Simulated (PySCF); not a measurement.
Frontier orbitals and the lowest excitations

4-bromophenylboronic acid, C₆H₆BBrO₂.
Numbering: `[OH:1][B:2]([OH:3])[c:4]1[cH:5][cH:6][c:7]([Br:8])[cH:9][cH:10]1` (hydrogens: H11 on O1; H12 on O3; H13 on C5; H14 on C6; H15 on C9; H16 on C10)

Structure used (PBE0-D3(BJ)/def2-SVP), in Å, numbered top down from 1:
```
atom  x, y, z in Å
O1    -2.453   -1.497    0.190
B2    -1.908   -0.372   -0.357
O3    -2.601    0.513   -1.131
C4    -0.396   -0.080   -0.078
C5     0.215    1.086   -0.561
C6     1.556    1.361   -0.311
C7     2.305    0.450    0.434
Br8    4.125    0.811    0.782
C9     1.731   -0.722    0.927
C10    0.387   -0.974    0.667
H11   -3.381   -1.650   -0.009
H12   -3.529    0.306   -1.271
H13   -0.377    1.796   -1.145
H14    2.023    2.273   -0.689
H15    2.333   -1.423    1.507
H16   -0.070   -1.889    1.053
```

Computed with PySCF, TDDFT wB97X-D/def2-SVPD, vertical, gas phase, core orbitals frozen in the response. The wB97X-D/def2-SVPD calculation is non-relativistic and has no spin–orbit coupling, an omission that weighs most on bromine.

Frontier orbitals with the atoms that hold most of them (Löwdin shares over 4%, at most four atoms; ? is withheld):

```
orbital  ε (eV)                            atoms
 HOMO-3  -10.87   Br8 49%, C4 13%, C7 12%, C5 8%
 HOMO-2  -10.14                   Br8 83%, C7 9%
 HOMO-1   -9.31  C9 21%, C6 21%, C5 20%, C10 20%
   HOMO       ?                                ?
   LUMO    0.62                                ?
 LUMO+1    1.05  B2 40%, O1 16%, O3 16%, H12 10%
 LUMO+2    1.29  C5 19%, C10 19%, C9 18%, C6 18%
```

(1) Which atoms hold the HOMO, and with what shares?

(2) Give the leading atoms of the LUMO.

(3) What is the HOMO energy, and the HOMO–LUMO gap?

Answers

(1) Br8 (bonded to C) 31%; C7 (bonded to Br and 2 C) 18%; C4 (bonded to B and 2 C) 17%; C6 (bonded to 2 C and H) 8%. By element: carbon 42% or more, bromine 31%.

(2) C7 (bonded to Br and 2 C) 19%; C4 (bonded to B and 2 C) 18%; C10 (bonded to 2 C and H) 10%; C5 (bonded to 2 C and H) 10%.

(3) ε(HOMO) = -8.73 eV; the gap is 9.35 eV (0.3435 hartree).

Q: How does S1 compare with the orbital gap of 9.35 eV?

A: S1 is at 5.17 eV (f = 0.0032), 4.18 eV below the gap, made of HOMO-1→LUMO (54%), HOMO→LUMO+2 (44%). Its leading pair isn't HOMO and LUMO; the energies of that pair differ by 9.93 eV. Without the coupling terms of the response equations the lowest excitation would equal the gap.

Q: Give energy, strength and leading configuration of S2 and S5, and follow the Löwdin shares of the leading atoms from the occupied to the empty orbital.

A: 
- S2 (5.53 eV, f 0.328), HOMO→LUMO (89%): Br8 31% → at most 11%, C7 18% → 19%, C4 17% → 18%
- S5 (6.72 eV, f 0.0000), HOMO-2→LUMO (90%): Br8 83% → at most 11%, C7 9% → 19%, C4 at most 4% → 18%

Löwdin shares depend on the basis, the more so with diffuse functions.

One conformer stands for the species.

Run time: the TDDFT wB97X-D/def2-SVPD run behind this (16 atoms in its input) took 1.9 min on one thread of AMD EPYC 9R45, with a peak memory of 1.4 GiB. The host was shared, so the time is rough.
